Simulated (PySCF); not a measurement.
²⁹Si shieldings along a series

GIAO PBE0/pcSseg-1 on GFN2-xTB geometries (PySCF, gas phase, non-relativistic):

```tsv
SMILES	Hirshfeld charge (e) of Si	σ(Si) (ppm)
C=C[C@@H]([SiH3])Cl	0.307	407.3
Cl[C@@H]1C=CO[SiH2]1	0.425	342.1
CO/C=C\[C@@H](Cl)[SiH2]O	0.388	371.5
O=C(O)/C=C/[C@H](Cl)[SiH2]O	0.401	366.9
C=C[C@@H](Cl)[SiH2]OC	0.378	378.6
C=CC[Si@@H](O)[C@H](Cl)C=C	0.414	358.6
C=C[C@H](F)[SiH2]O	0.401	379.1
C=C[C@@H](Cl)[Si@@H](O)CCC	0.409	358.6
```

Question: Fit σ(Si) as a line in the Hirshfeld charge of Si. How well does it hold?

Answer: σ = 560.7 − 487.7 x, with x in e; correlation -0.93, rms deviation 6.6 ppm, largest 13.9 ppm at `C=C[C@H](F)[SiH2]O`. A charge says how many electrons sit at the atom, not how easily they circulate, so such a line holds only within like compounds.

Question: A further member, `CC[C@@H](Cl)[SiH2]O`, has x = 0.389. What does the line predict, and what does the calculation give?

Answer: The line gives 371.0 ppm; the calculation 372.3 ppm, a difference of 1.3 ppm, within the usual scatter of the fit.

Run times: 9 timed runs behind this (PBE0/pcSseg-1 NMR shielding; inputs of 11 to 22 atoms) took 16 to 92 s of wall time each (median 33 s), on one thread of various Arm Neoverse and Intel Xeon processors. The hosts were shared, so the times are rough.
